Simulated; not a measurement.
Family: Si29H36 with surface Si-H replaced by Si-NH2. All species are isolated molecules in the gas phase. Each species was relaxed from one start; no search for lower structures was made at this level.

The vertical ionisation energy (Delta-SCF) from two functionals at the same geometries (PBE-D3(BJ)/def2-SVP), both: PBE-D3(BJ)/def2-SVP and PBE0-D3(BJ)/def2-SVP.

```tsv
species	PBE0-D3(BJ)/def2-SVP (eV)
0 of 12 monohydride sites (Si29H36 nanodot)	8.06
1 of 12 monohydride sites (Si29H35(NH2)1 nanodot, groups spread as far apart as possible)	7.76
4 of 12 monohydride sites (Si29H32(NH2)4 nanodot, groups spread as far apart as possible)	7.44
```

### Question
What does PBE-D3(BJ)/def2-SVP give for each?

### Answer

- 0 of 12 monohydride sites (Si29H36 nanodot): 7.55
- 1 of 12 monohydride sites (Si29H35(NH2)1 nanodot, groups spread as far apart as possible): 7.27
- 4 of 12 monohydride sites (Si29H32(NH2)4 nanodot, groups spread as far apart as possible): 6.77
Over these rows, drawn at random from the members with no instability flagged (it was tested for open shells, ions and some series alone), PBE minus PBE0-D3(BJ): mean -0.56 eV, from -0.67 eV to -0.49 eV.
